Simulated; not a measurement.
Program: an electronic-structure code. Geometries: PBE0-D4/def2-TZVP. ΔE: electronic, gas phase. CCSD(T)/CBS is the MP2 limit (def2-TZVPP, def2-QZVPP) plus CCSD(T) − MP2 in def2-TZVPP, frozen cores. This one scheme is used for every species. DFT in def2-TZVPP. B3LYP here is the variant with VWN-RPA as its local correlation; programs differ in this. For Ge outer-core shells are correlated without core-valence functions, which leaves a few kJ/mol of doubt a bond. Scalar relativity is left out up to krypton. One conformer a species, not always the lowest.

Consider the formal exchange of groups at the Si–P bond: `P[SiH2]CCl` + GeH₄ → `ClC[SiH2][GeH3]` + PH₃.

```csv
level,ΔE (kcal/mol),difference from CCSD(T)/CBS
PBE-D4,1.4,0.2
r2SCAN-D4,1.7,0.5
PBE0-D4,1.5,0.3
B3LYP-D4,1.1,-0.1
ωB97X-V,1.5,0.3
ωB97M-V,1.4,0.2
B2PLYP,1.2,0.0
PBE,1.2,0.0
r2SCAN,1.7,0.5
PBE0,1.4,0.2
B3LYP,0.9,-0.3
HF/def2-TZVPP,1.3,0.1
MP2/def2-TZVPP,1.6,0.4
SCS-MP2/def2-TZVPP,1.3,0.1
CCSD/def2-TZVPP,0.6,-0.6
CCSD(T)/def2-TZVPP,0.8,-0.4
HF/def2-QZVPP,1.5,0.3
MP2/def2-QZVPP,1.9,0.7
SCS-MP2/def2-QZVPP,1.7,0.5
HF/CBS(def2),1.6,0.4
MP2/CBS(def2),2.0,0.8
CCSD/CBS(def2),0.9,-0.3
CCSD(T)/CBS,1.2,0
```

Largest T1 diagnostic among the species: 0.013.

CCSD(T)/CBS has its own doubt, a few kJ/mol and more with outer-core shells, so smaller differences from it don't rank the levels.

Wall-clock times of runs on species here (4 to 11 atoms): PBE-D4/def2-TZVPP single point (4 runs), 0.7 to 4.2 s each; r2SCAN-D4/def2-TZVPP single point (4 runs), 1.4 to 8 s each; PBE0-D4/def2-TZVP relaxation (4 runs), 2.5 to 44 s each; CCSD(T)/def2-TZVPP single point (4 runs), 1 s to 7 min each. They ran on 2 to 4 threads of Arm Neoverse V1 (where recorded). Some hosts were shared, so the times are rough. The program was a development build.
